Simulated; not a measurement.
Reactions of `CNBS`.

Calculated with an electronic-structure code (gas phase, PBE0-D4/def2-TZVP geometries, no zero-point term in ΔE). CCSD(T)/CBS is the MP2 limit (def2-TZVPP, def2-QZVPP) plus CCSD(T) − MP2 in def2-TZVPP, frozen cores. This one scheme is used for every species. For Br outer-core shells are correlated without core-valence functions, which leaves a few kJ/mol of doubt a bond. Scalar relativity is left out up to krypton. One conformer a species, not always the lowest.

Order these by ΔE at CCSD(T)/CBS, lowest first. (An estimate is asked.)
A. `CNBS` + `CBr` → `CNBCBr` + H₂S
B. `CNBS` + H₂ → `BS` + CH₃NH₂
C. `CNBS` + H₂O → `CNBO` + H₂S
D. `CNBS` + `N[SiH3]` → `[SiH3]NBS` + CH₃NH₂
E. `CNBS` + H–F → `FBS` + CH₃NH₂
F. `CNBS` + `BS` → `BSBS` + CH₃NH₂

C (-43.7 kJ/mol), E (-0.7 kJ/mol), D (+8.9 kJ/mol), A (+58.4 kJ/mol), F (+67.5 kJ/mol), B (+101.9 kJ/mol).

Largest T1 diagnostic: 0.015, for `BSBS`.

Wall-clock times of runs on species here: MP2/def2-QZVPP single point (7 runs), 4.9 to 40 s each. They ran on 2 to 4 threads of various AMD EPYC, Arm Neoverse and Intel Xeon processors (where recorded). Some shared hosts; development build.
